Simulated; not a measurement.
All-electron atom: Am4+ in [Rn] 5f5. Method: scalar-relativistic Kohn-Sham, PBE, spin-polarised, spherical densities, finite nucleus; open shells are filled with parallel spins first (spin-orbit coupling, left out, can overturn this in heavy ions); Fermi nuclear charge, rms radius 5.9048 fm; computed with a radial shooting solver on a logarithmic mesh with Libxc functionals.

Normalised radial functions P(r) = r R(r), r in bohr:

```
   r/bohr * 5d up, o 6p up, + 5f down (the largest magnitude, 1.17, reaches the edge; | marks zero, & curves that meet)
 0.001956                             &
 0.003038                             &
 0.004717                             &o
 0.007265                             &o
  0.01128                             & o
  0.01752                             +* o
  0.02698                             +  *o
  0.04189                             +  o  *
  0.06505                           o | +        *
    0.101                       o     |    +     *
   0.1556                           *o|        +
   0.2416             *               |       o  +
   0.3751                        *    o  +
   0.5777                +o           |                      *
   0.8971      +                      |   o                      *
    1.393           +                 |         *           o
    2.163                     +       |*            o
    3.331                           + *  o
    5.173                             &
```

5d up: eigenvalue -157.07 eV, 2 radial nodes at r = 0.149, 0.405 bohr, <r> = 0.821 bohr, 90 % of the charge inside 1.19 bohr. 6p up: eigenvalue -62.992 eV, 4 radial nodes at r = 0.0570, 0.162, 0.370, 0.830 bohr, <r> = 1.62 bohr, 90 % of the charge inside 2.31 bohr. 5f down (empty): eigenvalue -42.814 eV, 1 radial node at r = 0.408 bohr, <r> = 1.20 bohr, 90 % of the charge inside 1.88 bohr.

Cost: the calculation behind this took 0.35 s of wall time on one thread (processor not recorded).
